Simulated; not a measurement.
Basis sets compared for Mo(CH)(OH)3 (CH4MoO3). Charge 0, multiplicity 1. Geometry r2SCAN-D4/def2-SVP. The program on 4 threads of Arm Neoverse V2 on a shared host; times are rough, and most runs start from earlier orbitals.

Cartesian coordinates in Å:
```
Mo -0.012 0.354 0.102
C 0.044 -1.304 -0.375
H 0.080 -2.357 -0.677
O 1.652 1.093 -0.386
H 2.350 0.583 -0.814
O -0.287 0.351 1.966
H -0.371 -0.459 2.486
O -1.452 1.119 -0.844
H -2.005 0.618 -1.458
```

In the def2 sets Mo takes a core potential; there is no spin–orbit coupling. The restricted singlet is unstable towards broken spin symmetry in Hartree–Fock (as tested in another run); at PBE-D4/def2-SVP, PBE-D4/def2-TZVPD, r2SCAN-D4/def2-TZVP, r2SCAN-D4/def2-TZVPD and others this wasn't settled.

Binding counts from free atoms (Mo septet, C triplet, H doublet, O triplet) in the same basis, without a counterpoise term.

```
                         level  functions  energy (Eh)  HOMO (eV)  LUMO (eV)  binding per atom (eV)  wall time
               PBE-D4/def2-SVP        107    -334.0174      -5.98      -1.67                   4.31     0.95 s
PBE-D4/def2-TZVP (with forces)        188    -334.3608      -6.10      -1.89                   4.27      1.9 s
           r2SCAN-D4/def2-TZVP        188    -334.5099      -6.34      -1.80                   4.08      3.2 s
              PBE0-D4/def2-SVP        107    -333.9469      -7.35      -0.90                   4.02      1.1 s
             PBE0-D4/def2-TZVP        188    -334.2891      -7.40      -1.08                   3.99      2.2 s
```

Problem. Estimate the rows for PBE-D4/def2-TZVPD, r2SCAN-D4/def2-TZVPD, PBE0-D4/def2-TZVPD.

Solution. 
| level | functions | energy (Eh) | HOMO (eV) | LUMO (eV) | binding per atom (eV) | wall time |
| --- | --- | --- | --- | --- | --- | --- |
| PBE-D4/def2-TZVPD | 233 | -334.3655 | -6.14 | -1.97 | 4.28 | 2.7 s |
| r2SCAN-D4/def2-TZVPD | 233 | -334.5136 | -6.36 | -1.85 | 4.08 | 4.3 s |
| PBE0-D4/def2-TZVPD | 233 | -334.2933 | -7.42 | -1.15 | 4.00 | 3.1 s |
